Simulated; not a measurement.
The numbers below are computed, except where a source is named.
Species: Pd14+. Configuration: [Ar] 3d10 4s1 4p3 (not the ground configuration). Code: a radial shooting solver on a logarithmic mesh with Libxc functionals. Model: scalar-relativistic Kohn-Sham, PBEsol, spin-polarised, spherical densities, finite nucleus; open shells are filled with parallel spins first (spin-orbit coupling, left out, can overturn this in heavy ions); Fermi nuclear charge, rms radius 4.5318 fm.

Normalised radial functions P(r) = r R(r), r in bohr:

```
   r/bohr * 3p up, o 3p down, + 4s down (the largest magnitude, 1.79, reaches the edge; | marks zero, & curves that meet)
  0.00229                             & +
 0.002958                             & +
 0.003791                             & +
 0.004858                             &  +
 0.006225                             |& +
 0.007978                             |&  +
  0.01022                             | & +
   0.0131                             | &  +
  0.01692                             |   &+
  0.02169                             |   +&
  0.02779                             |  +   &
  0.03561                             |+        &
  0.04563                            +|           &
  0.05848                         +   |             &
  0.07494                      +      |              &
   0.0968                     +       |            &
    0.124                        +    |      &
    0.159                          &  +
   0.2037               &             |     +
    0.261      &                      |          +
   0.3345  &                          |         +
   0.4286     &                       | +
   0.5537              &   +          |
   0.7096          +           &      |
   0.9093          +               *o |
    1.165                 +          &|
    1.493                        +    &
    1.913                            +&
    2.452                             &
```

3p up: eigenvalue -836.81 eV, 1 radial node at r = 0.149 bohr, <r> = 0.376 bohr, 90 % of the charge inside 0.565 bohr. 3p down: eigenvalue -834.99 eV, 1 radial node at r = 0.149 bohr, <r> = 0.375 bohr, 90 % of the charge inside 0.563 bohr. 4s down (empty): eigenvalue -360.26 eV, 3 radial nodes at r = 0.0401, 0.160, 0.444 bohr, <r> = 0.839 bohr, 90 % of the charge inside 1.19 bohr.

Cost: the calculation behind this took 0.12 s on one thread (processor not recorded).
